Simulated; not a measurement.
`[SiH3][Ge]([SiH3])([SiH3])[Cl]`. The species carries charge 0 and has multiplicity 1.

Z-matrix (Å, degrees):
```
Si
Ge 1 2.384
H 1 1.485 2 109.6
H 1 1.488 2 108.9 3 119.7
H 1 1.485 2 109.6 3 -120.7
Si 2 2.384 1 113.5 3 174.5
Si 2 2.384 1 113.5 3 -53.9
Cl 2 2.193 1 105.0 3 60.3
H 6 1.485 2 109.6 1 -53.9
H 6 1.488 2 108.9 1 65.8
H 6 1.485 2 109.6 1 -174.6
H 7 1.488 2 108.9 1 -65.9
H 7 1.485 2 109.6 1 174.5
H 7 1.485 2 109.6 1 53.8
```

Problem. List the harmonic frequencies (cm⁻¹, unscaled) at PBE0-D4/def2-TZVP. (An estimate is asked.)

Solution. The program gave: 73, 73, 80, 83, 92, 92, 104, 104, 301, 366, 366, 398, 460, 494, 494, 533, 543, 543, 845, 845, 888, 928, 933, 933, 934, 934, 939, 2214, 2214, 2219, 2233, 2233, 2235, 2240, 2242, 2242.

Problem. Is this a minimum?

Solution. Yes, all 36 modes are real.

Problem. Give the ideal-gas thermochemistry at 298.15 K and 1 bar (rigid rotor, harmonic oscillator; point group C3v, symmetry number 3).

Solution. Zero-point energy 200.1 kJ/mol; H(298) − E = 234.3 kJ/mol; entropy 456.9 J/(mol·K), of which translation 175.0, rotation 116.7, vibration 165.1; G(298) − E = 98.1 kJ/mol. Modes under 100 cm⁻¹ are hindered rotations or soft bends, so the harmonic entropy is rough.

Problem. Rotational constants (cm⁻¹)?

Solution. 0.03531, 0.03531, 0.03204.

Wall-clock times of runs on this molecule (14 atoms): PBE0-D4/def2-TZVP relaxation, 59 s; PBE0-D4/def2-TZVP vibrational analysis, 8.6 min. They ran on 4 threads of Arm Neoverse V2. The hosts were shared, and the program was a development build.
